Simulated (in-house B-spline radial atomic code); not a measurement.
**Ionising Th VI (Th5+) with different functionals**

Computed with a B-spline radial code for spherical atoms: four-component Dirac-Coulomb Hamiltonian, Fermi nucleus of rms radius 5.7848 fm, spin-restricted, spherical fractional occupations for the functionals. The ionisation energy is the difference of two self-consistent energies, [Xe] 4f14 5d10 6s2 6p5 → [Xe] 4f14 5d10 6s2 6p4, without Breit or QED terms; ε is the level of the shell that loses the electron (mean over j). The electron is taken from both j subshells in proportion to 2j + 1, so the result is a j average, not the step between ground levels.

Hybrids are left out here: with spherical fractional occupations of an open shell their exact exchange keeps a self-interaction that integer-occupation calculations don't have.

| method | rung | ΔSCF (eV) | -ε(6p) (eV) |
| --- | --- | --- | --- |
| LDA VWN5 | LDA | 74.22 | 67.96 |
| relativistic LDA | LDA | 74.13 | 67.88 |
| LDA PW92 | LDA | 74.21 | 67.96 |
| LDA exchange-only | LDA | 72.61 | 66.37 |
| PBE | GGA | 73.89 | 67.67 |
| PBEsol | GGA | 73.97 | 67.74 |
| BLYP | GGA | 73.71 | 67.47 |
| RPBE | GGA | ? | ? |
| PW91 | GGA | 73.98 | 67.76 |
| BP86 | GGA | 74.04 | 67.81 |
| AM05 | GGA | 73.98 | 67.75 |
| OLYP | GGA | ? | ? |

Question: What does RPBE give?

Answer: ΔSCF 73.82 eV, and -ε(6p) = 67.61 eV.

Question: What does OLYP give?

Answer: ΔSCF 74.00 eV, and -ε(6p) = 67.78 eV.

Question: How do they compare with the NIST value?

Answer: NIST lists 69 eV ± 2 (tabulated theory, ground level to ground level). Errors run from +3.51 to +5.12 eV. The correlated functionals all miss on the same side by more than they spread, so the cause is common to them (Breit-QED terms, spin polarisation, the choice among j levels, multiplet and fine-structure energies, or a listed next ion that isn't the cheapest removal here) and closeness doesn't rank the functionals.

Timing: 12 timed runs behind this took 2.3 to 2.8 s of wall time each (median 2.5 s), on one thread (processor not recorded).
